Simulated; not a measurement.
The numbers below are computed, except where a source is named.
Species: Ra. Configuration: [Rn] 7s2. Level of theory: Dirac Kohn-Sham, exchange-only B88, spin-unpolarised, spherical densities, finite nucleus; Fermi nuclear charge, rms radius 5.7211 fm (a radial shooting solver on a logarithmic mesh with Libxc functionals).

Spin-orbit splittings of the eigenvalues, e(l+1/2) - e(l-1/2), with zeta = 2 splitting/(2l+1) and mean radii in bohr:

2p: occ. 6; splitting (eV) 3076; zeta (eV) 2051; <r> j=l-1/2 0.04921; <r> j=l+1/2 0.05889
3p: occ. 6; splitting (eV) 700.1; zeta (eV) 466.7; <r> j=l-1/2 0.1480; <r> j=l+1/2 0.1655
3d: occ. 10; splitting (eV) 145.2; zeta (eV) 58.08; <r> j=l-1/2 0.1431; <r> j=l+1/2 0.1484
4p: occ. 6; splitting (eV) 178.2; zeta (eV) 118.8; <r> j=l-1/2 0.3430; <r> j=l+1/2 0.3786
4d: occ. 10; splitting (eV) 33.11; zeta (eV) 13.24; <r> j=l-1/2 0.3779; <r> j=l+1/2 0.3889
4f: occ. 14; splitting (eV) 8.231; zeta (eV) 2.352; <r> j=l-1/2 0.3851; <r> j=l+1/2 0.3907
5p: occ. 6; splitting (eV) 39.13; zeta (eV) 26.09; <r> j=l-1/2 0.7681; <r> j=l+1/2 0.8496
5d: occ. 10; splitting (eV) 5.547; zeta (eV) 2.219; <r> j=l-1/2 0.9798; <r> j=l+1/2 1.011
6p: occ. 6; splitting (eV) 5.591; zeta (eV) 3.728; <r> j=l-1/2 1.922; <r> j=l+1/2 2.188

The calculation behind this took 0.22 s of wall time on one thread (processor not recorded).
